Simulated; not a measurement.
Saddle point of CH₇AlO₃, closed shell (AlH₃O₂ ([OH][AlH][OH]) + CH₄O ([CH3][OH]) → CH₅AlO₃ ([CH3][O][Al]([OH])[OH]) + H₂; bonds formed: H2–H5; dative contacts that become bonds: Al1–O6; bonds broken: Al1–H2, H5–O6), PBE0-D4/def2-TZVP structure:

```csv
atom,x (Å),y (Å),z (Å)
Al1,-0.6917,-0.5100,0.5517
H2,0.0860,0.2253,1.9561
O3,-1.0444,-2.1248,0.9177
O4,-1.7368,0.5621,-0.2536
H5,0.7980,0.2550,1.1748
O6,1.0083,-0.1328,0.0233
C7,1.4264,0.7802,-0.9787
H8,-1.7789,-2.6186,0.5630
H9,-2.6894,0.5344,-0.2130
H10,2.4642,1.0632,-0.7951
H11,1.3627,0.2926,-1.9531
H12,0.7956,1.6732,-0.9932
```

Energies are electronic, without zero-point energy. Barriers and step energies count from the start structure reached by relaxing down the imaginary mode; all methods use the PBE0-D4 structures, on which another method's saddle can fall below an end. Basis: def2-TZVPP, with def2-QZVPP for the basis limit; cores frozen in the correlated methods. B3LYP uses VWN-RPA correlation. Extrapolation: Hartree–Fock as exp(−7.88 √X), correlation as X^−2.97.

```
      method  barrier (kJ/mol)  step energy (kJ/mol)
       SPW92              49.4                   3.7
      PBE-D4              59.8                 -13.0
     BLYP-D4              66.6                 -21.1
   r2SCAN-D4              65.4                 -14.1
      B97M-V              81.5                  -0.3
     PBE0-D4              74.2                  -7.3
    B3LYP-D4              77.5                 -15.2
  r2SCAN0-D4              77.2                  -9.4
    BHLYP-D4                 ?                  -8.3
CAM-B3LYP-D4              82.3                  -9.2
     wB97X-V                 ?                  -7.7
     wB97M-V              85.4                  -8.8
      B2PLYP              79.9                 -15.5
    PBE-QIDH              82.3                  -7.8
  RPA on PBE                 ?                  -8.9
          HF             126.4                  -6.8
         MP2              79.1                 -16.6
        CCSD              93.4                  -8.8
     CCSD(T)              86.6                  -9.7
```

Fill in the withheld barriers. (To be estimated.)

By the calculation: RPA on PBE 85.7; BHLYP-D4 94.9; wB97X-V 85.4 kJ/mol. Each is the energy of the saddle less that of the start structure, by the same method.

For comparison, the barrier by CCSD(T) at an estimated basis limit (MP2 extrapolated from triple and quadruple zeta, plus CCSD(T) − MP2 in triple zeta) is 86.3 kJ/mol.

No T1 diagnostic of these runs exceeds 0.013.

The step is the kind of ligand exchange by which a precursor binds to a hydroxyl group, or is hydrolysed, in atomic layer deposition of oxides.

Labels in which every atom is bracketed show which atoms are joined, not bond orders.

For scale, one of the runs: CCSD(T)/def2-TZVPP, 264 basis functions, launched by `dft run in.yaml --threads 8 --pin off --events-out ev --progress --plain --max-ram 19148MiB`. Time: 61 s of wall clock on 8 CPU threads of an Intel Xeon Platinum 8259CL; the host was shared. Peak host memory: 6.7 GiB.
